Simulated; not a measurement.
Relaxation of borazine (multiplicity 1). Method: PBE0/def2-TZVP, unrestricted.

Input:
```yaml
crystal:
  periodic: [false, false, false]
  atoms:
    - { symbol: B, position_ang: [1.0077, -1.0496, -0.1028] }
    - { symbol: N, position_ang: [1.3497, 0.275, 0.2062] }
    - { symbol: B, position_ang: [0.3796, 1.3589, 0.3414] }
    - { symbol: N, position_ang: [-0.9769, 1.0359, 0.1131] }
    - { symbol: B, position_ang: [-1.3933, -0.3097, -0.2441] }
    - { symbol: N, position_ang: [-0.4137, -1.2853, -0.332] }
    - { symbol: H, position_ang: [1.8019, -1.8943, -0.1843] }
    - { symbol: H, position_ang: [2.3343, 0.4919, 0.4248] }
    - { symbol: H, position_ang: [0.6895, 2.4263, 0.6615] }
    - { symbol: H, position_ang: [-1.6257, 1.734, 0.1402] }
    - { symbol: H, position_ang: [-2.5083, -0.5481, -0.4536] }
    - { symbol: H, position_ang: [-0.6448, -2.2349, -0.5706] }
basis:
  gaussian: { orbitals: def2-TZVP }
hamiltonian:
  xc: pbe0
magnetization:
  spin_polarized: true
  initial_magnetization: 0
relax:
  f_tol: 0.004
  max_steps: 150
  escape_saddle: false
```

Output:

```
[...]
integrals: 0.14 GiB planned
1236 factors; their error is unknown
mean field: 1.70 GiB planned
mean field evaluation 1: about -6583.5420 eV, gradient 6.0e1 eV
mean field evaluation 2: about -6567.3806 eV, gradient 8.4e1 eV
mean field evaluation 4: about -6597.3039 eV, gradient 7.9e-1 eV
mean field evaluation 8: about -6597.3049 eV, gradient 3.0e-2 eV
mean field evaluation 16: about -6597.3136 eV, gradient 7.4e-5 eV
mean field -6597.31362890 eV, -242.4468040425 hartree, gradient 5.9e-6 eV, S^2 0.000000; 0 other end points of the search recorded, 0 dependent functions left out
the calculation of the forces begins
reference -6597.31366609 eV, -242.4468054089 hartree; 21, 21 occupied and 201, 201 virtual orbitals, 1236 factors
relax step   1: F+E_penalty+E_count = -6597.31362890 eV  Δ(F+E_penalty+E_count) = +0.000e0 eV  max|allowed force component| = 2.757e0 eV/Å  Δτ_max = 0.0000 Å  (32 SCF iters, accepted)
these checks for a lower state are left out or cut short: starts, cluster_reference, orbital_swaps, neighbouring_geometries, increment
integrals: 0.14 GiB planned
1236 factors; their error is unknown
mean field: 1.70 GiB planned
mean field -6597.50875666 eV, -242.4539748550 hartree, gradient 1.4e-5 eV, S^2 0.000000; 0 other end points of the search recorded, 0 dependent functions left out
the calculation of the forces begins
reference -6597.50879400 eV, -242.4539762275 hartree; 21, 21 occupied and 201, 201 virtual orbitals, 1236 factors
relax step   2: F+E_penalty+E_count = -6597.50875666 eV  Δ(F+E_penalty+E_count) = -1.951e-1 eV  max|allowed force component| = 1.083e0 eV/Å  Δτ_max = 0.0418 Å  (33 SCF iters, accepted)
these checks for a lower state are left out or cut short: starts, cluster_reference, orbital_swaps, neighbouring_geometries, increment
integrals: 0.14 GiB planned
1236 factors; their error is unknown
mean field: 1.70 GiB planned
mean field evaluation 32: about -6597.5463 eV, gradient 1.3e-5 eV
mean field -6597.54631826 eV, -242.4553552185 hartree, gradient 1.3e-5 eV, S^2 0.000000; 0 other end points of the search recorded, 0 dependent functions left out
the calculation of the forces begins
reference -6597.54635564 eV, -242.4553565922 hartree; 21, 21 occupied and 201, 201 virtual orbitals, 1236 factors
relax step   3: F+E_penalty+E_count = -6597.54631826 eV  Δ(F+E_penalty+E_count) = -3.756e-2 eV  max|allowed force component| = 4.420e-2 eV/Å  Δτ_max = 0.0224 Å  (32 SCF iters, accepted)
these checks for a lower state are left out or cut short: starts, cluster_reference, orbital_swaps, neighbouring_geometries, increment
integrals: 0.14 GiB planned
1236 factors; their error is unknown
mean field: 1.70 GiB planned
mean field -6597.54662342 eV, -242.4553664329 hartree, gradient 9.4e-6 eV, S^2 0.000000; 0 other end points of the search recorded, 0 dependent functions left out
the calculation of the forces begins
reference -6597.54666081 eV, -242.4553678069 hartree; 21, 21 occupied and 201, 201 virtual orbitals, 1236 factors
relax step   4: F+E_penalty+E_count = -6597.54662342 eV  Δ(F+E_penalty+E_count) = -3.052e-4 eV  max|allowed force component| = 1.685e-2 eV/Å  Δτ_max = 0.0098 Å  (33 SCF iters, accepted)
these checks for a lower state are left out or cut short: starts, cluster_reference, orbital_swaps, neighbouring_geometries, increment
integrals: 0.14 GiB planned
1236 factors; their error is unknown
mean field: 1.70 GiB planned
mean field -6597.54665099 eV, -242.4553674462 hartree, gradient 2.6e-5 eV, S^2 0.000000; 0 other end points of the search recorded, 0 dependent functions left out
the calculation of the forces begins
reference -6597.54668838 eV, -242.4553688201 hartree; 21, 21 occupied and 201, 201 virtual orbitals, 1236 factors
relax step   5: F+E_penalty+E_count = -6597.54665099 eV  Δ(F+E_penalty+E_count) = -2.757e-5 eV  max|allowed force component| = 2.671e-4 eV/Å  Δτ_max = 0.0020 Å  (25 SCF iters, accepted)
integrals: 0.14 GiB planned
1236 factors; their error is unknown
mean field: 1.70 GiB planned
mean field -6597.54665099 eV, -242.4553674462 hartree, gradient 2.6e-5 eV, S^2 0.000000; 1 other end points of the search recorded, 0 dependent functions left out
the calculation of the forces begins
reference -6597.54668838 eV, -242.4553688201 hartree; 21, 21 occupied and 201, 201 virtual orbitals, 1236 factors
Total energy: -6597.54668838 eV, -242.4553688201 hartree
Atom 0 at     0.994239    -1.043722    -0.099711 Å, force    -0.000250     0.000045    -0.000050 eV/Å
Atom 1 at     1.351366     0.292290     0.243369 Å, force     0.000043     0.000191     0.000005 eV/Å
Atom 2 at     0.396648     1.344569     0.350132 Å, force    -0.000186    -0.000017     0.000016 eV/Å
Atom 3 at    -0.966007     1.014074     0.096923 Å, force     0.000216    -0.000012    -0.000026 eV/Å
Atom 4 at    -1.390879    -0.300842    -0.250441 Å, force    -0.000025     0.000107    -0.000115 eV/Å
Atom 5 at    -0.385369    -1.306347    -0.340315 Å, force     0.000101    -0.000147     0.000005 eV/Å
Atom 6 at     1.818092    -1.908600    -0.182272 Å, force    -0.000070     0.000118    -0.000087 eV/Å
Atom 7 at     2.319773     0.501796     0.417775 Å, force    -0.000004    -0.000204    -0.000054 eV/Å
Atom 8 at     0.725369     2.458742     0.640177 Å, force    -0.000125    -0.000115     0.000065 eV/Å
Atom 9 at    -1.658268     1.740764     0.166356 Å, force     0.000103    -0.000059     0.000010 eV/Å
Atom 10 at    -2.543424    -0.550147    -0.457929 Å, force     0.000112     0.000021    -0.000037 eV/Å
Atom 11 at    -0.661541    -2.242480    -0.584262 Å, force     0.000084     0.000072     0.000267 eV/Å
Dipole moment:    -0.000002     0.000009    -0.000025 e Å
```

Vibrations at the relaxed geometry, end of the output:

```
Atom 4 at    -1.390879    -0.300841    -0.250441 Å, force    -0.000037     0.000133    -0.000112 eV/Å
Atom 5 at    -0.385369    -1.306347    -0.340315 Å, force     0.000211    -0.000124     0.000026 eV/Å
Atom 6 at     1.818092    -1.908600    -0.182272 Å, force    -0.000080     0.000115    -0.000089 eV/Å
Atom 7 at     2.319773     0.501796     0.417775 Å, force    -0.000004    -0.000210    -0.000055 eV/Å
Atom 8 at     0.725369     2.458742     0.640177 Å, force    -0.000116    -0.000116     0.000067 eV/Å
Atom 9 at    -1.658268     1.740764     0.166356 Å, force     0.000112    -0.000054     0.000013 eV/Å
Atom 10 at    -2.543424    -0.550147    -0.457929 Å, force     0.000109     0.000035    -0.000034 eV/Å
Atom 11 at    -0.661541    -2.242480    -0.584262 Å, force     0.000071     0.000075     0.000266 eV/Å
Dipole moment:    -0.000002     0.000009    -0.000026 e Å
Vibrations: 284.26 284.33 399.84 523.56 523.60 716.24 716.26 731.64 864.86 922.49 922.50 931.50 946.93 946.95 958.46 1038.73 1081.72 1081.74 1266.97 1312.22 1403.21 1403.23 1496.81 1496.84 2616.22 2616.24 2625.81 3658.79 3660.62 3660.64 cm⁻¹, zero-point energy 2.547453 eV
```

Outcome: the intended bonds are there; minimum. No other multiplicity that converged ends lower. <S²> = 0.00. Bonds are judged by distance (1.2 times the sum of covalent radii, 1.32 for bridging hydrogen, 1.5 where pieces are held stiffly; atoms across a flat four-ring of two O, N, S or halogen bridges, and doubly bridged s-block atoms, are not joined).
